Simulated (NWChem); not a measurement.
|  | SMILES | formula | geometry optimised at |
|---|---|---|---|
| A | [F][Sr][Cl] | SrClF | PBE0/def2-SVP |
| B | C[NH][Al]([CH3])[F] | C2H7AlFN | PBE0/def2-SVP |
| C | [Cl][CdH] | CdHCl | PBE0-D3(BJ)/def2-TZVP |
| D | C[Te][SiH3] | CH6SiTe | PBE0/def2-SVP |

Problem. Rank by vertical ionisation energy (ΔSCF), lowest first, as NWChem gives it at CAM-B3LYP/def2-SVP; def2 core potentials past Kr. Flexible species stand in one conformer each, which need not be the lowest.

Solution. D (8.18 eV), B (9.03 eV), A (10.19 eV), C (11.09 eV)
